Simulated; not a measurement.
Values are calculated unless marked as measured or tabulated.
Valence configurations of the nobelium ion No+ (all share [Rn]). Code: a radial shooting solver on a logarithmic mesh with Libxc functionals. Model: scalar-relativistic Kohn-Sham, PBE, spin-polarised, spherical densities, finite nucleus; open shells are filled with parallel spins first (spin-orbit coupling, left out, can overturn this in heavy ions); Fermi nuclear charge, rms radius 5.9 fm (estimated from 0.836 A^(1/3) + 0.57 fm). Order these by energy: 5f13 6d1 7s1; 5f13 6d0.5 7s1 7p0.5; 5f14 7s1; 5f13.5 7s0.5 7p1; 5f13.5 7s1 7p0.5; 5f13 7s1 7p1; 5f14 6d1; 5f14 6d0.5 7s0.5; 5f13.5 6d1 7s0.5; 5f14 7p1.

Answer. From the lowest, in eV above it: 5f14 7s1 0.000; 5f14 6d0.5 7s0.5 1.916; 5f14 6d1 3.840; 5f13.5 7s1 7p0.5 4.428; 5f14 7p1 4.717; 5f13.5 6d1 7s0.5 5.465; 5f13.5 7s0.5 7p1 7.023; 5f13 6d1 7s1 8.039; 5f13 6d0.5 7s1 7p0.5 9.100; 5f13 7s1 7p1 10.340. NIST lists [Rn] 5f14 7s1 as the ground configuration; this level of theory agrees among the configurations tried. The energies are those of spherical high-spin densities, not of single terms.

Run times: 10 timed runs behind this took 0.27 to 0.32 s of wall time each (median 0.28 s), on one thread (processor not recorded).
